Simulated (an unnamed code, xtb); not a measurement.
One start relaxed at several levels (xtb for GFN2-xTB, else the unnamed code in def2-TZVP; correlated levels with the program's default frozen cores; the unnamed code runs restricted): C3H6O (intended: SMILES CCC=O), flat 2D drawing with 0.05 A of noise.

```xyz
10

C     -0.0345     0.9012    -0.8903
C      0.0946    -0.0844     0.1254
C      0.1255    -1.0756     1.0319
O     -1.0311    -1.4312     1.8739
H      0.9032     0.7377    -1.1631
H     -1.1261     1.0869    -0.6097
H     -0.0224     1.7148    -1.6417
H     -1.0375     0.0442     0.3766
H      1.1013    -0.2117    -0.1921
H      1.0270    -1.6816     1.0890
```
Charge 0, spin multiplicity 1.

MP2 started from a stationary point reached with PBE0-D3(BJ)/def2-TZVP. Bonds are judged by distance (1.2 times the sum of covalent radii, 1.32 for bridging hydrogen, 1.5 where pieces are held stiffly; atoms across a flat four-ring of two O, N, S or halogen bridges, and doubly bridged s-block atoms, are not joined).

```
level        first stationary point  lowering from it (kcal/mol)  final structure  point group   C–C bonds (Å)  C–O bonds (Å)   C–H bonds (Å)  lowest mode (cm⁻¹)  rough cost (core-s, shared machine)
-----------  ----------------------  ---------------------------  ---------------  -----------  --------------  -------------  --------------  ------------------  -----------------------------------
GFN2-xTB                    minimum                          0.0       same bonds           C1  1.500 to 1.525          1.198  1.087 to 1.109                  72                                    -
PBE0-D3(BJ)                 minimum                          0.0       same bonds           C1  1.499 to 1.524          1.200  1.091 to 1.115                  76                                  400
MP2                         minimum                          0.0       same bonds           C1               …              …               …                  75       800 (from a pre-relaxed start)
```

### Question
Estimate the withheld MP2 entries.

### Answer

- MP2, C–C bonds (Å): 1.501 to 1.529
- MP2, C–O bonds (Å): 1.213
- MP2, C–H bonds (Å): 1.090 to 1.110

PBE0-D3(BJ): Another start of this set ends 1.10 kcal/mol lower at this level (same bonds; that end against this one: another conformation, C–C–C–O torsions 0° against 126°; Cs).
MP2: Another start of this set ends 0.98 kcal/mol lower at this level (same bonds; that end against this one: another conformation, C–C–C–O torsions 0° against 119°; Cs).
